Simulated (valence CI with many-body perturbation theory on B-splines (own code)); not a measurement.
Values are calculated unless marked as measured or tabulated.
**Sm47+: what the settings do**

Level of theory: relativistic CI+MBPT: five valence electrons over a frozen Dirac-Fock core [Ne], radial functions for each j: 6 s, 6 p, 5 d, 3 f, 1 g, with the one-electron correlation potential Σ1 (screened to all orders), the two-electron term Σ2, the three-electron term Σ3, Breit, model QED; selected single and double excitations, second order for the rest, scaled by the run's own slope (own B-spline code, finite nucleus).

The last digits are not significant, and no measured levels were compared; by estimate large intervals hold to a few tenths of a per cent, small ones and those within an open d or f shell to about a per cent. Among the levels kept, up to 700 cm⁻¹ of a level comes from second order outside the variational space, and about a tenth of that is noise between levels of different J, which matters for small intervals.

The reference run has the lowest level (3s^2 3p1/2^2 3p3/2) J=3/2 and an ionisation energy of 3974.11 eV. Its largest variational space holds 10000 state functions.

Levels are named by their leading jj configuration (3d3/2^4 stands for four electrons in 3d with j = 3/2), which in mixed levels can hold well under half, so a name can repeat and another be missing. Letters in brackets count levels of one name in rising energy.

Changed runs:
A. highest l with Σ1, explicit Σ2 and valence Breit (higher l get mean screening factors) 3 → 2; Breit term on → off
B. cutoff of virtual states (hartree) 7688 → 18000
C. correlating orbitals by l 3 3 3 2 1 → 4 4 0 0 0; size limit of the variational space 10000 → 1500; second order for the rest on → off
D. box radius (bohr) 1.756 → 0.45 (bad on purpose)

Excitation energies of the reference run in cm⁻¹, and shifts in cm⁻¹:

| Level | Reference | A | B | C |
| --- | --- | --- | --- | --- |
| (3s^2 3p1/2 3p3/2^2) J=3/2 | 1147740 | +15794 | +21 | -446 |
| (3s^2 3p1/2 3p3/2^2) J=5/2 | 1226100 | +18539 | +21 | +290 |
| (3s^2 3p1/2 3p3/2^2) J=1/2 | 1323860 | +15217 | +21 | +295 |
| (3s^2 3p1/2^2 3d3/2) J=3/2 | 1472260 | +4734 | +31 | +1971 |
| (3s^2 3p1/2^2 3d5/2) J=5/2 | 1822430 | +14306 | +33 | +1968 |
| (3s 3p1/2^2 3p3/2^2) J=5/2 | 2223200 | +3946 | +23 | +294 |
| (3s 3p1/2^2 3p3/2^2) J=3/2 | 2414140 | +5542 | +28 | +1283 |
| (3s 3p1/2^2 3p3/2^2) J=1/2 | 2414410 | +1906 | +24 | +336 |
| (3s^2 3p3/2^3) J=3/2 | 2483470 | +31848 | +41 | +87 |
| (3s^2 3p1/2 3p3/2 3d3/2) J=5/2 [a] | 2609210 | +23388 | +52 | +1798 |
| (3s^2 3p1/2 3p3/2 3d3/2) J=3/2 [a] | 2624780 | +20969 | +50 | +1421 |
| (3s^2 3p1/2 3p3/2 3d3/2) J=1/2 [a] | 2627050 | +19917 | +52 | +532 |
| Ionisation energy (eV) | 3974.11 | +2.82 | +0.004 | -0.47 |

Run D: It gave no result. The program said: "need at least one array to concatenate".

Run times: 5 timed runs behind this (1 unconverged or failed) lasted 3 to 15 s of wall time each (median 13 s), on one thread of Intel Xeon 6975P-C (Granite Rapids). The hosts were shared with other jobs, which can slow a run.
